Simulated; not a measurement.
Geometry (Å), basis def2-QZVPP:
```xyz
3

Pb     0.00370    -0.00395     0.48272
Cl     1.30562     1.59908    -1.16128
Cl    -1.32347    -1.58001    -1.16715
```

Output of a run of the program:

```
Functional definition: PBE0
integrals: 0.15 GiB planned
1197 factors; their error is unknown
mean field: 1.63 GiB planned
mean field evaluation 1: about -30291.4296 eV, gradient 9.3e0 eV
mean field evaluation 2: about -30291.3762 eV, gradient 1.1e1 eV
mean field evaluation 4: about -30291.7361 eV, gradient 3.4e-1 eV
mean field evaluation 8: about -30291.8086 eV, gradient 2.0e-1 eV
mean field evaluation 16: about -30291.8087 eV, gradient 5.2e-5 eV
mean field -30291.80867703 eV, -1113.2034363555 hartree, gradient 5.2e-5 eV, S^2 0.753072; 1 other end points of the search recorded, 0 dependent functions left out
reference -30291.80870682 eV, -1113.2034374503 hartree; 29, 28 occupied and 193, 194 virtual orbitals, 1197 factors
Total energy: -30291.80870682 eV, -1113.2034374503 hartree
```

### Question
Write an input that produces this run.

### Answer
This is not unique; one that fits is 
Input:
```yaml
crystal:
  periodic: [false, false, false]
  atoms:
    - {symbol: Pb, position_ang: [0.00370110, -0.00395228, 0.48272304]}
    - {symbol: Cl, position_ang: [1.30562040, 1.59907514, -1.16127885]}
    - {symbol: Cl, position_ang: [-1.32347278, -1.58001119, -1.16714994]}
basis:
  gaussian:
    orbitals: def2-QZVPP.json
hamiltonian:
  xc: {name: PBE0}
total_charge: -1
magnetization: {spin_polarized: true, initial_magnetization: 1}
```
A basis named .json is the Basis Set Exchange file of that set.
